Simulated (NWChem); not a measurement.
# GaNH5Cl; SMILES of its parts N.[GaH2][Cl]

```xyz
8

Ga    -0.5537    -0.4212     0.0000
H     -1.1043    -0.8646     1.4062
H     -1.1043    -0.8646    -1.4062
Cl     0.2535     1.6656     0.0000
N      1.4047    -1.3164     0.0000
H      1.9101    -0.9883    -0.8228
H      1.4095    -2.3363     0.0000
H      1.9101    -0.9883     0.8228
```
Atoms are numbered in this order, from 1.

Results from NWChem. Pople sets run with spherical d functions. The geometry was optimised at B3LYP/6-31G* (spherical d). Hybrids' shares of exact exchange are those that their runs print; pure functionals count as 0. The functionals differ in more than this share.

| row | share of exact exchange | orbital gap (eV) |
|---|---|---|
| PBE/6-31G* | 0.00 | 5.24 |
| KT2/6-31G* | 0.00 | 5.23 |
| B3LYP/6-31G* | 0.20 | 6.82 |
| B3PW91/6-31G* | 0.20 | 7.12 |
| PW6B95/6-31G* | 0.28 | 7.42 |
| MPW1K/6-31G* | 0.43 | 8.93 |
| BHandHLYP/6-31G* | 0.50 | 9.26 |
| Hartree-Fock/6-31G* | 1.00 | withheld |

Task: Fit a straight line of the last column on the one before it, predict the withheld value, and compare with the run.

Result: 
1. Means of the 7 shown rows: x = 0.230, y = 7.146. Slope Σ(x − x̄)(y − ȳ)/Σ(x − x̄)² = 1.831/0.2230 = 8.210; intercept 5.257.
2. The shown rows scatter about the line by 0.123 (root mean square); the largest residual is +0.22, at B3PW91/6-31G*.
3. At x = 1.00 (Hartree-Fock/6-31G*; beyond the shown range) the line gives 13.47.
4. The run gives 13.18, -0.29 from the line, 2.4 times the scatter.
